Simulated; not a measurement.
Input:
A basis named .json is the Basis Set Exchange file of that set.

Input:
```yaml
crystal:
  periodic: [false, false, false]
  atoms:
    - {symbol: V, position_ang: [0.06909198, 0.16973552, 0.13936616]}
    - {symbol: O, position_ang: [1.39307476, -0.53930008, -0.78789033]}
    - {symbol: O, position_ang: [-0.58678854, -0.86163692, 1.17060125]}
    - {symbol: O, position_ang: [-1.00492566, 0.91294738, -0.78338862]}
basis:
  gaussian:
    orbitals: def2-TZVPPD.json
    fitting: {mean_field: def2-universal-jkfit, correlation: def2-TZVPPD-RIFIT.json}
total_charge: -1
magnetization: {spin_polarized: false}
correlation: {method: mp2, electrons: outside_noble_gas}
```

### Question
What final total energy does it print?

### Answer
-1168.62051 Eh (RI-MP2/def2-TZVPPD). The basis has 187 functions. The reference is restricted Hartree–Fock (-1167.509 Eh), which is unstable to spin polarisation: a broken-symmetry unrestricted determinant lies lower (-1167.555 Eh, ⟨S²⟩ = 0.96).

This state (charge -1, singlet) is run at the relaxed geometry of the species with charge 0 and multiplicity 2.
